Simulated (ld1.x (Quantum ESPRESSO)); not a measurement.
**LDA (PZ) PAW dataset for cerium, non-relativistic all-electron reference.**

| Property | Result |
| --- | --- |
| Element | cerium |
| Generator | ld1.x (Quantum ESPRESSO) 7.5 |
| Type | PAW |
| Functional | LDA (PZ) |
| Relativity | non-relativistic |
| Frozen core | [Kr] 4d10 4f1 |
| Valence charge | 11 |
| Reference configuration | 5s2 5p6 5d1.5 6s1.5 6p0 |
| Partial waves | 5s (bound): rcut 0.55, rcutus 0.70 bohr; 6s (bound): rcut 0.55, rcutus 0.70 bohr; 5p (bound): rcut 2.80, rcutus 3.30 bohr; 6p (bound, empty): rcut 2.80, rcutus 3.30 bohr; 5d (bound): rcut 2.55, rcutus 3.60 bohr; 5d channel at 0.15 Ry: rcut 2.55, rcutus 3.60 bohr |
| Local potential | all-electron potential smoothed inside 1.65 bohr (lloc = -1) |
| Core correction | Bessel-smoothed model core, default radius (core density twice the valence density) |
| Augmentation charge | BESSEL, radius 0.55 bohr |

Problem. Does this generation succeed?

Solution. No. ld1.x (Quantum ESPRESSO) 7.5 stopped with "new_paw_hamiltonian: negative rho": the pseudo-density turned negative during the self-consistent test, most likely because a state had been found with a wrong node count and its wave set to zero before. The 5s radius of 0.70 bohr lies inside the outermost node of the all-electron wave at 0.79 bohr. Before that it printed "Warning: n=1, l=0 expected 0 nodes, found 1".

Timing: the calculation behind this lasted 1.1 s of wall time on one thread (processor not recorded).
